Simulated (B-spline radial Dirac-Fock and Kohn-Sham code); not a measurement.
Am⁴⁺: scattering cross sections and density moments

System: the Am⁴⁺ ion, configuration 1s2 2s2 2p6 3s2 3p6 3d10 4s2 4p6 4d10 4f14 5s2 5p6 5d10 5f5 6s2 6p6.

These are calculated numbers from a radial atomic solver; the model is Dirac-Fock orbitals of the configuration average with a finite nucleus.

| Item | Value |
| --- | --- |
| Sum of ⟨r⟩ | 45.62 bohr |
| Sum of ⟨r²⟩ | 46.56 bohr² |
| Sum of ⟨1/r⟩ | 832.60 per bohr |
| Langevin diamagnetic susceptibility | -36.9 × 10⁻⁶ cm³/mol |
| Lamb shielding (α²/3)Σ⟨1/r⟩ | 14780 ppm |

Coherent scattering is the Thomson cross section weighted by f₀², without anomalous dispersion; incoherent scattering is Klein-Nishina weighted by S. The Lamb formula is the non-relativistic shielding expression. Electron correlation is left out.

```
hν (keV)  coherent (b)  incoherent (b)  incoherent per electron (b)
       2          5036           2.440                       0.0268
       5          3715           8.116                       0.0892
  8.0478          2752           12.81                        0.141
 17.4793          1341           22.65                        0.249
      20          1146           24.40                        0.268
     100         108.4           36.73                        0.404
     200         32.65           33.70                        0.370
     500         6.100           25.50                        0.280
```

Incoherent scattering overtakes coherent scattering between 100 and 200 keV.
